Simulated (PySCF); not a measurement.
Molfile (atoms numbered from 1):
```
C7H17P
     RDKit          3D

 25 24  0  0  0  0  0  0  0  0999 V2000
   -3.2694   -1.2790   -0.4036 C   0  0  0  0  0  0  0  0  0  0  0  0
   -2.1542   -0.6386    0.4144 C   0  0  0  0  0  0  0  0  0  0  0  0
   -0.8154   -0.6976   -0.3135 C   0  0  0  0  0  0  0  0  0  0  0  0
    0.5800   -0.0321    0.7307 P   0  0  0  0  0  0  0  0  0  0  0  0
    1.9553   -0.2334   -0.5163 C   0  0  0  0  0  0  0  0  0  0  0  0
    2.4472   -1.6715   -0.6017 C   0  0  0  0  0  0  0  0  0  0  0  0
    0.2588    1.7875    0.4603 C   0  0  0  0  0  0  0  0  0  0  0  0
    1.2908    2.6645    1.1558 C   0  0  0  0  0  0  0  0  0  0  0  0
   -3.0472   -2.3261   -0.5991 H   0  0  0  0  0  0  0  0  0  0  0  0
   -3.3845   -0.7688   -1.3581 H   0  0  0  0  0  0  0  0  0  0  0  0
   -4.2150   -1.2231    0.1310 H   0  0  0  0  0  0  0  0  0  0  0  0
   -2.4144    0.4011    0.6234 H   0  0  0  0  0  0  0  0  0  0  0  0
   -2.0611   -1.1534    1.3733 H   0  0  0  0  0  0  0  0  0  0  0  0
   -0.5792   -1.7418   -0.5367 H   0  0  0  0  0  0  0  0  0  0  0  0
   -0.8670   -0.1493   -1.2596 H   0  0  0  0  0  0  0  0  0  0  0  0
    1.6186    0.1188   -1.4961 H   0  0  0  0  0  0  0  0  0  0  0  0
    2.7780    0.4068   -0.1876 H   0  0  0  0  0  0  0  0  0  0  0  0
    2.7511   -2.0254    0.3811 H   0  0  0  0  0  0  0  0  0  0  0  0
    3.3006   -1.7440   -1.2737 H   0  0  0  0  0  0  0  0  0  0  0  0
    1.6657   -2.3301   -0.9738 H   0  0  0  0  0  0  0  0  0  0  0  0
   -0.7295    2.0012    0.8755 H   0  0  0  0  0  0  0  0  0  0  0  0
    0.2315    2.0007   -0.6128 H   0  0  0  0  0  0  0  0  0  0  0  0
    1.0306    3.7164    1.0503 H   0  0  0  0  0  0  0  0  0  0  0  0
    2.2806    2.5161    0.7301 H   0  0  0  0  0  0  0  0  0  0  0  0
    1.3371    2.4254    2.2161 H   0  0  0  0  0  0  0  0  0  0  0  0
  1  2  1  0
  2  3  1  0
  3  4  1  0
  4  5  1  0
  5  6  1  0
  4  7  1  0
  7  8  1  0
  1  9  1  0
  1 10  1  0
  1 11  1  0
  2 12  1  0
  2 13  1  0
  3 14  1  0
  3 15  1  0
  5 16  1  0
  5 17  1  0
  6 18  1  0
  6 19  1  0
  6 20  1  0
  7 21  1  0
  7 22  1  0
  8 23  1  0
  8 24  1  0
  8 25  1  0
M  END
```

PySCF 2.14 calculation with shielding tensors at PBE0/pcSseg-1 (GIAO) and GFN2-xTB geometry; rapidly exchanging positions averaged, single conformer, in vacuum, non-relativistic Hamiltonian.

List the cross peaks expected in HSQC, COSY and HMBC spectra.

Answers



HSQC (one-bond C–H):
```
                            δH            δC
                1.38 (H12/H13)     23.9 (C2)
        1.33 (H16/H17/H21/H22)  28.1 (C5/C7)
                1.21 (H14/H15)     37.4 (C3)
1.16 (H18/H19/H20/H23/H24/H25)  12.4 (C6/C8)
             1.11 (H9/H10/H11)     19.3 (C1)
```

COSY cross peaks (H two or three bonds apart, from the bond graph; peaks can be absent where the dihedral angle is near 90°):
```
                    δH                              δH
        1.38 (H12/H13)                  1.21 (H14/H15)
        1.38 (H12/H13)               1.11 (H9/H10/H11)
1.33 (H16/H17/H21/H22)  1.16 (H18/H19/H20/H23/H24/H25)
```

HMBC (two and three bonds, from the bond graph):
```
                            δH                                     δC
                1.38 (H12/H13)                   37.4 (C3), 19.3 (C1)
        1.33 (H16/H17/H21/H22)  37.4 (C3), 28.1 (C5/C7), 12.4 (C6/C8)
                1.21 (H14/H15)     28.1 (C5/C7), 23.9 (C2), 19.3 (C1)
1.16 (H18/H19/H20/H23/H24/H25)                           28.1 (C5/C7)
             1.11 (H9/H10/H11)                   37.4 (C3), 23.9 (C2)
```

Referencing at the same level of theory: ¹H (σref 31.72) and ¹³C (σref 186.93) against TMS.

Short H···H contacts in this conformer between protons four or more bonds apart (candidates for NOE cross peaks, intensity ∝ r⁻⁶): H12···H21 2.34 Å, H17···H24 2.35 Å, H14···H20 2.36 Å, H15···H22 2.50 Å, H9···H14 2.54 Å.

Shifts are as computed. Against solution values, carbons near 30 ppm lie about +3 ppm off and those near 130 ppm about +5 ppm. Of 1211 compounds with measured shifts, 218 miss one by over three times the rms of a fit or turn the order of signals round; such compounds aren't used in these exercises.

Cost: the PBE0/pcSseg-1 NMR shielding run behind this (25 atoms in its input) took 2 min on one thread (processor not recorded).
